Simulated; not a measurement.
The numbers below are computed, except where a source is named.
The titanium ion Ti4+, configuration [He] 2s2 2p5.5 3s2 3p6 4p0.5 (fractional occupations, a model configuration). Code: a radial shooting solver on a logarithmic mesh with Libxc functionals. Model: non-relativistic Kohn-Sham, LDA (Slater exchange, Perdew-Wang correlation), spin-polarised, spherical densities, point nucleus; open shells are filled with parallel spins first.

Local quantities along the radius. ELF = 1/(1 + alpha^2) is the electron localisation function; alpha = (tau - tau_W)/tau_unif compares the Pauli kinetic energy density with that of the uniform gas (summed over spins).

```
   r/bohr * ELF (the largest magnitude, 1, reaches the edge; | marks zero)
 0.002958 |                                                      *
 0.003389 |                                                      *
 0.003852 |                                                      *
 0.004378 |                                                      *
 0.004976 |                                                      *
 0.005701 |                                                      *
 0.006479 |                                                      *
 0.007364 |                                                      *
  0.00837 |                                                      *
 0.009513 |                                                      *
   0.0109 |                                                      *
  0.01239 |                                                      *
  0.01408 |                                                      *
    0.016 |                                                      *
  0.01833 |                                                      *
  0.02083 |                                                      *
  0.02368 |                                                      *
  0.02691 |                                                      *
  0.03059 |                                                      *
  0.03505 |                                                      *
  0.03983 |                                                     *
  0.04527 |                                                     *
  0.05145 |                                                   *
  0.05895 |                                                *
    0.067 |                                          *
  0.07614 |                                 *
  0.08654 |                       *
  0.09836 |                *
   0.1127 |             *
   0.1281 |               *
   0.1456 |                    *
   0.1654 |                            *
   0.1895 |                                     *
   0.2154 |                                          *
   0.2448 |                                             *
   0.2783 |                                             *
   0.3163 |                                           *
   0.3624 |                                  *
   0.4118 |                   *
   0.4681 |       *
    0.532 |     *
   0.6095 |            *
   0.6927 |                             *
   0.7873 |                                          *
   0.8948 |                                               *
    1.017 |                                                *
    1.165 |                                              *
    1.324 |                                         *
    1.505 |                             *
    1.711 |           *
     1.96 |  *
    2.228 |  *
    2.532 |    *
    2.877 |        *
     3.27 |         *
    3.747 |     *
    4.258 |  *
     4.84 |*
    5.501 *
    6.302 *
```

On this mesh the ELF has minima near r = 0.11, 0.53, 2.2 bohr, which separate the shells, and maxima near 0.28 (0.84), 1.0 (0.89), 3.3 (0.17).

Self-consistent cycle (total energy in hartree, residual of the potential): 1: -833.381678, 5e+00; 2: -834.483462, 3e+00; 3: -835.093234, 1e-01; 4: -835.094303, 8e-02; 5: -835.094734, 2e-03; 6: -835.094735, 7e-04; 7: -835.094735, 2e-05; 8: -835.094735, 1e-06; 9: -835.094735, 8e-07; 10: -835.094735, 4e-07; 11: -835.094735, 6e-08; 12: -835.094735, 6e-09; 13: -835.094735, 3e-09.

The run behind this needed 0.1 s (wall time) on one thread of Arm Neoverse V2. The host was shared with other jobs, which can slow a run.
